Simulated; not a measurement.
Reactions of CH$_{7}$ClGeSi (`[CH3][GeH2][SiH2]Cl`).

Program: an electronic-structure code. Geometries: PBE0-D4/def2-TZVP. ΔE: electronic, gas phase. CBS: MP2 limit from def2 TZ/QZ plus the TZ coupled-cluster correction, frozen cores. This one scheme is used for every species, atoms too. DFT in def2-TZVPP. B3LYP here is the variant with VWN-RPA as its local correlation; programs differ in this. Open shells (•) are unrestricted, without spin–orbit coupling. Spin–orbit coupling would lower the free atoms: a little for C, Cl, Si; clearly for Ge. For Br, Ge, Se outer-core shells are correlated without core-valence functions, so the limit isn't a true one: a few kJ/mol of doubt a bond, and 10 to 20 or more in all where bonds break to atoms. Scalar relativity is left out up to krypton. One conformer a species, not always the lowest.

```
                                                                               reaction  B3LYP-D4 (eV)  B2PLYP (eV)
                     `[CH3][GeH2][SiH2]Cl` + `C[SeH]` → `[CH3][GeH2][Se]C` + `[SiH3]Cl`          -0.46        -0.49
             `[CH3][GeH2][SiH2]Cl` + `CNC=[Se]` → `[CH3][GeH2][CH]=[Se]` + `CN[SiH2]Cl`           0.20         0.09
                                      `[CH3][GeH2][SiH2]Cl` → `[CH3][GeH]` + `[SiH3]Cl`           1.72         1.74
                                    `[CH3][GeH2][SiH2]Cl` → C• + Cl• + Ge• + 7 H• + Si•          35.70        35.33
`[CH3][GeH2][SiH2]Cl` + `CS[Si](F)(F)Cl` → `F[Si](F)(Cl)S[SiH2]Cl` + `[CH3][GeH2][CH3]`          -0.87        -0.89
              `[CH3][GeH2][SiH2]Cl` + `OCB(F)Br` → `OCB(F)[SiH2]Cl` + `[CH3][GeH2][Br]`           0.33         0.35
                            `[CH3][GeH2][SiH2]Cl` + `FBS` → `[F][GeH2][SiH2]Cl` + `CBS`           0.63         0.64
                           `[CH3][GeH2][SiH2]Cl` + CH₃OH → `CO[SiH2]Cl` + `[CH3][GeH3]`          -0.95        -1.01
                           `[CH3][GeH2][SiH2]Cl` → `[CH2]` (triplet) + `Cl[SiH2][GeH3]`           4.73         4.72
```

(1) Give the CCSD(T)/CBS values in the same order. (An estimate is asked.)

Largest T1 diagnostic: 0.016, for `CNC=[Se]`.

Results:

(1) Computed: -0.49, -0.01, 1.87, 36.01, -0.92, 0.40, 0.69, -0.94, 4.84 eV.

Wall-clock times of runs on species here (3 to 12 atoms): PBE0-D4/def2-TZVPP single point (22 runs), 0.5 to 8.5 s each on 2 to 4 threads, plus one NVIDIA H100 GPU for one of the runs; B3LYP-D4/def2-TZVPP single point (22 runs), 0.66 to 13 s each on 2 to 4 threads, plus one NVIDIA H100 GPU for one of the runs; CCSD(T)/def2-TZVPP single point (22 runs), 1 s to 5.4 min each on 2 to 4 threads, plus one NVIDIA H100 GPU for 3 of the runs; PBE0-D4/def2-TZVP vibrational analysis (17 runs), 1.9 s to 7.1 min each on 2 to 4 threads. They ran on various AMD EPYC, Arm Neoverse and Intel Xeon processors (where recorded). Some hosts and some GPUs were shared with other jobs. The program was a development build.
